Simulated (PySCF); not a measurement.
In2(mu-NH2)2(Me)4 (C4H16In2N2), SMILES [CH3][In]([CH3])[NH2].[CH3][In]([CH3])[NH2] (of the two monomers; the molecule is their bridged dimer), neutral, multiplicity 1.

The structure is a stationary point at B3LYP-D3(BJ)/def2-SVP. The isomer is the one that the SMILES or the coordinates give; other isomers of the formula were not compared. The def2 effective core potentials stand for the cores of In; spin–orbit coupling is left out. One conformer was computed; it need not be the lowest.

The numbers are results of PySCF with C-PCM-PBE0/def2-SVP, not measurements.

The values are the electrostatic part of the solvation free energy, E(continuum) − E(gas) at the gas-phase geometry, in a cavity of scaled van der Waals radii (PySCF's table); cavitation and dispersion terms are not included. A continuum can't describe solvent molecules that bind to the metal. In vacuum the orbital gap is 7.11 eV. The dipole moment in vacuum is 0.02 D.

| solvent | ε | ΔG(elec) (kcal/mol) | dipole (D) | gap (eV) |
|---|---|---|---|---|
| water | 78.36 | -3.5 | 0.02 | 7.16 |
| dimethylsulfoxide | 46.83 | -3.5 | 0.02 | 7.16 |
| cyclohexanone | 15.62 | -3.3 | 0.02 | 7.16 |
